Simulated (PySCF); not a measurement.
NMR data simulated for an unnamed compound:

1H NMR (500 MHz, computed): δ 4.43 (s, 2H), 3.37 (q, 2H), 3.20 (m, 2H), 2.16 (s, 3H), 1.26 (t, 3H), 1.14 (m, 2H).

13C{1H} NMR (computed): δ 152.8 (C), 131.9 (C), 76.9 (CH2), 66.9 (CH2), 26.3 (CH3), 18.1 (CH3), 0.2 (CH2).

Gas phase, one averaged value for each set of equivalent atoms, a single conformation, non-relativistic. GFN2-xTB structure; PBE0/pcSseg-1 with gauge-including orbitals; PySCF 2.14.

δ = σ(ref) − σ, references computed at the same level: TMS for 1H and 13C.

Which of these does the molecule contain: an amide, a (CH3)2CH unit, a CH3CH2 unit, a three-membered ring, an ester, a non-aromatic C=C double bond?

Answers


- An amide: no.
- A (CH3)2CH unit: no.
- A CH3CH2 unit: yes (δC 18.1, 66.9; δH 1.26 (t), 3.37 (q)).
- A three-membered ring: yes.
- An ester: no.
- A non-aromatic C=C double bond: yes.

The data belong to SMILES CCOC/C(C)=C1\C[SiH2]1, C7H14OSi; they needn't prove each group on their own.

Carbon signals by region: 2 in the sp2 and nitrile region (100–160 ppm), 2 at 50–100 ppm, 3 below 50 ppm.

Shifts are as computed. Against solution values, carbons near 30 ppm lie about +3 ppm off and those near 130 ppm about +5 ppm. Of 1309 compounds with measured shifts, 239 miss one by over three times the rms of a fit or turn the order of signals round; such compounds aren't used in these exercises. Multiplicities follow the n + 1 count of equivalent neighbours, as no J values were calculated; m marks all less simple cases, F and P coupling included.

Cost: the PBE0/pcSseg-1 NMR shielding run behind this (23 atoms in its input) took 86 s of wall time on one thread of Arm Neoverse N1, with a peak memory of 1.1 GiB. The host was shared with other jobs.
